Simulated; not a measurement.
System: BaF2, charge 0, multiplicity 3. 
Structure (B3LYP-D3(BJ)/def2-TZVP minimum search):
```
Ba
F 1 2.2922
F 1 2.2922 2 180.00
```
Charge 0, spin multiplicity 3. This triplet is an excited state; the ground state of BaF2 is a closed-shell singlet.

Total electronic energies in hartree. Correlated levels leave the core frozen; radicals and triplets are spin-unrestricted; no spin-orbit term is included. The frozen core is the preceding noble-gas configuration, with the filled d and f shells of earlier blocks. The outer core of K, Ca and their heavier congeners is not correlated, a term that matters for these elements. In def2 rows, elements after Kr have scalar-relativistic effective core potentials. 

In def2-SVPD the Hartree-Fock reference is not the lowest determinant (it is unstable), so the CCSD row is strained.  The program attaches cautions to coupled-cluster runs of this state: other roots.

```json
[
 {"level": "SVWN5/def2-TZVPD", "program": "unnamed code", "energy (Eh)": "-223.90804"},
 {"level": "r2SCAN-D3(BJ)/def2-TZVPD", "program": "unnamed code + dftd3", "energy (Eh)": "[?]"},
 {"level": "B3LYP/def2-TZVPD", "program": "unnamed code", "energy (Eh)": "-225.24599"},
 {"level": "PBE0-D3(BJ)/def2-TZVP", "program": "unnamed code + dftd3", "energy (Eh)": "[?]"},
 {"level": "CAM-B3LYP-D3(BJ)/def2-TZVPD", "program": "unnamed code + dftd3", "energy (Eh)": "[?]"},
 {"level": "LC-wPBE/def2-TZVPD", "program": "unnamed code", "energy (Eh)": "-225.11662"},
 {"level": "B2GP-PLYP-D4/def2-TZVPD", "program": "unnamed code + dftd4", "energy (Eh)": "-224.89489"},
 {"level": "CCSD/def2-SVPD", "program": "unnamed code", "energy (Eh)": "-224.16750"}
]
```

Task: What belongs in the gaps?

Result: 
- r2SCAN-D3(BJ)/def2-TZVPD, energy (Eh): -225.16775
- PBE0-D3(BJ)/def2-TZVP, energy (Eh): -225.03010
- CAM-B3LYP-D3(BJ)/def2-TZVPD, energy (Eh): -225.14009
